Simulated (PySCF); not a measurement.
Atoms are numbered as in `[CH3:1][NH:2][Ga:3]([Cl:4])[Br:5]`. Hydrogens are named by the atom that carries them.

Geometry: PBE0-D3(BJ)/def2-SVP; GIAO shifts from PySCF, gas phase, non-relativistic, averaged over equivalent atoms.

At PBE0/pcSseg-1 (160 basis functions, 31 s wall time on 1 thread of an x86-64 server CPU, shared host):
```csv
atoms,δ (ppm)
C1,33.4
N2,68.4
Ga3,359.9
Cl4,20.7
Br5,-119.2
H(C1),3.01
H(N2),1.85
```

Shifts are taken against calculated references (same method and geometry level): ¹³C (σref 184.41), ¹H (σref 31.27) against TMS; ¹⁵N (σref 265.67) against NH3; GaH4- for ⁷¹Ga (σref 1710.18); ³⁵Cl (σref 943.27) vs HCl; ⁷⁹Br (σref 2584.45) against HBr.

Problem. Predict the values at PBE/pcSseg-2 on the same geometry.

Solution. 
| atoms | δ at PBE/pcSseg-2 | change |
| --- | --- | --- |
| C1 | 35.4 | +2.0 |
| N2 | 85.5 | +17.1 |
| Ga3 | 381.7 | +21.8 |
| Cl4 | 57.9 | +37.2 |
| Br5 | -34.9 | +84.3 |
| H(C1) | 3.11 | +0.10 |
| H(N2) | 2.49 | +0.64 |

δ = σ(ref) − σ, references computed at the same level: ¹³C (179.39 ppm) and ¹H (31.18 ppm) against TMS; ¹⁵N (261.04 ppm) vs NH3; ⁷¹Ga (1677.04 ppm) against GaH4-; HCl for ³⁵Cl (933.94 ppm); ⁷⁹Br (2566.87 ppm) vs HBr.

The largest change is at Br5 (bromine bonded to Ga). Cost: 297 basis functions, 2 min wall time on 1 thread of an x86-64 server CPU, shared host.

Relativistic effects, spin–orbit coupling among them, are left out; they matter for Br, Ga and for the light atoms bonded to it. Experimental scales use liquid or dissolved standards, which lie at an offset from isolated NH3 (liquid NH3: subtract about 20 ppm).
